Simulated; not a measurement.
ZrCp*Br3 (C₁₀H₁₅Br₃Zr), relaxed as a singlet with RKS PBE-D4/def2-SVP, starting from the GFN2-xTB geometry. Force threshold 0.03 eV/Å.

In the def2 sets Zr takes a core potential; there is no spin–orbit coupling.

Start:

```csv
atom,x (Å),y (Å),z (Å)
Zr1,1.1692,-1.1464,0.4116
C2,-0.9732,0.6464,2.4903
C3,-0.5406,0.3946,1.0738
C4,0.4491,1.1311,0.3577
C5,1.3322,2.1886,0.9634
C6,0.4522,0.6643,-0.9896
C7,1.2650,1.1866,-2.1409
C8,-0.5243,-0.3711,-1.1009
C9,-0.8620,-1.0791,-2.3831
C10,-1.1318,-0.5441,0.1773
C11,-2.1928,-1.5389,0.5632
H12,-1.7940,1.3673,2.5073
H13,-0.1572,1.0540,3.0876
H14,-1.3242,-0.2694,2.9679
H15,2.0521,2.5628,0.2368
H16,1.8886,1.7909,1.8218
H17,0.7363,3.0329,1.3142
H18,1.6751,0.3680,-2.7390
H19,0.6403,1.7965,-2.7973
H20,2.0954,1.8020,-1.7972
H21,0.0416,-1.4177,-2.8988
H22,-1.3954,-0.4051,-3.0567
H23,-1.4936,-1.9480,-2.2043
H24,-2.4256,-2.2078,-0.2642
H25,-3.1121,-1.0271,0.8536
H26,-1.8665,-2.1496,1.4143
Br27,3.5591,-0.6974,-0.2371
Br28,0.8987,-3.4875,-0.4717
Br29,1.5384,-1.6968,2.8402
```

(1) Estimate the energy that the relaxation releases and the steps that it takes.

(2) Does the start keep its bonding?

(3) Predict the relaxed structure.

Results:

(1) 8.0 kcal/mol, in 11 steps; 72 s on 2 threads of AMD EPYC 7R13 on a shared host and a share (18 GiB) of an NVIDIA H100 80GB HBM3. No frequencies were taken in this run, so the end may be a saddle point.

(2) By distances, no bond broke or formed. The bond that changes most is Zr1–C3, from 2.40 to 2.51 Å (atoms count from 1).

(3) 
```csv
atom,x (Å),y (Å),z (Å)
Zr1,1.301,-1.274,0.438
C2,-0.943,0.620,2.513
C3,-0.494,0.346,1.110
C4,0.497,1.092,0.383
C5,1.337,2.204,0.940
C6,0.491,0.633,-0.979
C7,1.265,1.225,-2.119
C8,-0.492,-0.411,-1.091
C9,-0.905,-1.085,-2.365
C10,-1.094,-0.594,0.202
C11,-2.206,-1.543,0.536
H12,-1.755,1.379,2.506
H13,-0.123,1.011,3.144
H14,-1.336,-0.288,3.009
H15,2.280,2.328,0.374
H16,1.604,2.027,2.001
H17,0.788,3.169,0.897
H18,1.518,0.470,-2.888
H19,0.664,2.017,-2.616
H20,2.214,1.683,-1.780
H21,-0.055,-1.209,-3.064
H22,-1.676,-0.476,-2.886
H23,-1.333,-2.088,-2.182
H24,-2.209,-2.423,-0.135
H25,-3.193,-1.040,0.436
H26,-2.132,-1.914,1.577
Br27,3.628,-0.626,-0.320
Br28,0.845,-3.553,-0.566
Br29,1.515,-1.683,2.926
```
Bond lengths: 10 × C–C 1.44 to 1.50 Å; 5 × C–Zr 2.50 to 2.51 Å; 3 × Br–Zr 2.53 Å; 15 × C–H 1.11 Å.
